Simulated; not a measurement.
A set of 12 reactions (ligand exchange), with CCSD(T)/CBS values in kJ/mol:

```tsv
reaction	ΔE
`[CH3][AlH][C]#N` + `C#CO` → `C#C[O][AlH][CH3]` + `C#N`	-85.5
`BC[SiH](F)Cl` + `[OH][GeH3]` → `F[SiH](Cl)[O][GeH3]` + `BC`	-116.7
`FC([SiH3])[SiH2]Cl` + `N[Si](Cl)(Cl)Cl` → `Cl[SiH2]N[Si](Cl)(Cl)Cl` + `FC[SiH3]`	-77.9
`B/C(O)=C(\O)F` + `N=C(F)S` → `B/N=C(/F)S` + `O/C=C(\O)F`	-55.7
`[AlH2][SiH2]O[SiH3]` + `OB1CC1` → `[AlH2][O]B1CC1` + `[SiH3]O[SiH3]`	-156.4
`C[SiH2][AlH][F]` + H₂Se → `[F][AlH][SeH]` + `C[SiH3]`	-127.7
`CCBB[SiH3]` + `[OH][Al]([Cl])[Br]` → `[SiH3][O][Al]([Cl])[Br]` + `BBCC`	-111.8
`B[SiH](N)[SiH2]F` + `CC(O)[SiH3]` → `BOC(C)[SiH3]` + `N[SiH2][SiH2]F`	-168.7
`BC[SiH](F)Cl` + `[SH][GeH3]` → `F[SiH](Cl)[S][GeH3]` + `BC`	-48.5
`O[Si]1(O[SiH3])CO1` + `[OH][In]([SH])[Br]` → `[SiH3][O][In]([SH])[Br]` + `O[Si]1(O)CO1`	0.4
`C=C(F)S[SiH3]` + `[OH][GaH][SH]` → `[SiH3][O][GaH][SH]` + `C=C(F)S`	-42.8
`N[AsH][SiH3]` + `O[CH2][ZnH]` → `[SiH3]O[CH2][ZnH]` + `N[AsH2]`	-70.6
```

Calculated with an electronic-structure code (gas phase, PBE0-D4/def2-TZVP geometries, no zero-point term in ΔE). CCSD(T)/CBS is the MP2 limit (def2-TZVPP, def2-QZVPP) plus CCSD(T) − MP2 in def2-TZVPP, frozen cores. This one scheme is used for every species. Double bonds are as drawn, so ΔE can hold a change between cis and trans. DFT in def2-TZVPP. B3LYP here is the variant with VWN-RPA as its local correlation; programs differ in this. def2 core potentials past Kr. For As, Br, Ga, Ge, In, Se outer-core shells are correlated without core-valence functions, which leaves a few kJ/mol of doubt a bond. Scalar relativity is left out up to krypton. Each species was taken in one conformer, which may not be the lowest.

(1) Give the mean, mean absolute and largest difference (level minus CCSD(T)/CBS, kJ/mol) for: PBE-D4, PBE0-D4, ωB97X-V, ωB97M-V, B2PLYP, PBE, r2SCAN, B3LYP, HF/def2-TZVPP, MP2/def2-TZVPP, SCS-MP2/def2-TZVPP, CCSD/def2-TZVPP, MP2/def2-QZVPP, SCS-MP2/def2-QZVPP. (Best estimate.)

The largest T1 diagnostic in the set is 0.015, for `B/N=C(/F)S` (customary mark 0.02).

CCSD(T)/CBS is a level of theory with its own doubt, and the functionals carry their triple-zeta basis error, so these figures describe this set and don't rank the functionals.

Results:

(1) The program gave:
```json
{"level": "PBE-D4", "mean": "12.8", "mean absolute": "13.0", "largest": "28.6"}
{"level": "PBE0-D4", "mean": "8.3", "mean absolute": "8.4", "largest": "19.3"}
{"level": "ωB97X-V", "mean": "1.6", "mean absolute": "2.0", "largest": "5.7"}
{"level": "ωB97M-V", "mean": "0.1", "mean absolute": "1.6", "largest": "-3.2"}
{"level": "B2PLYP", "mean": "-2.4", "mean absolute": "3.5", "largest": "-7.2"}
{"level": "PBE", "mean": "13.3", "mean absolute": "13.3", "largest": "28.7"}
{"level": "r2SCAN", "mean": "3.5", "mean absolute": "3.8", "largest": "9.2"}
{"level": "B3LYP", "mean": "-0.1", "mean absolute": "3.4", "largest": "-6.7"}
{"level": "HF/def2-TZVPP", "mean": "-12.3", "mean absolute": "13.8", "largest": "-33.3"}
{"level": "MP2/def2-TZVPP", "mean": "-4.0", "mean absolute": "4.0", "largest": "-9.5"}
{"level": "SCS-MP2/def2-TZVPP", "mean": "-5.7", "mean absolute": "6.0", "largest": "-12.9"}
{"level": "CCSD/def2-TZVPP", "mean": "-1.7", "mean absolute": "3.3", "largest": "-6.6"}
{"level": "MP2/def2-QZVPP", "mean": "-4.4", "mean absolute": "4.5", "largest": "-11.2"}
{"level": "SCS-MP2/def2-QZVPP", "mean": "-6.0", "mean absolute": "6.0", "largest": "-13.7"}
```

Wall times of runs on species here (3 to 15 atoms): PBE-D4/def2-TZVPP single point (46 runs), 0.35 to 8 s each on 2 to 4 threads, plus one NVIDIA H100 GPU for 2 of the runs; wB97X-V/def2-TZVPP single point (46 runs), 0.85 to 18 s each on 2 to 4 threads, plus one NVIDIA H100 GPU for 2 of the runs; wB97M-V/def2-TZVPP single point (46 runs), 0.95 to 26 s each on 2 to 4 threads, plus one NVIDIA H100 GPU for 2 of the runs; CCSD(T)/def2-QZVPP single point (8 runs), 3.6 to 33 s each on 2 to 4 threads, plus one NVIDIA H100 GPU for 4 of the runs; PBE0-D4/def2-TZVP relaxation (46 runs), 1.3 s to 2.3 min each on 2 to 4 threads, plus one NVIDIA H100 GPU for 5 of the runs; PBE0-D4/def2-TZVP vibrational analysis (34 runs), 3.6 s to 3.7 min each on 2 to 4 threads, plus one NVIDIA H100 GPU for one of the runs. They ran on various AMD EPYC, Arm Neoverse and Intel Xeon processors (where recorded). Some hosts and some GPUs were shared, and the program was a development build.
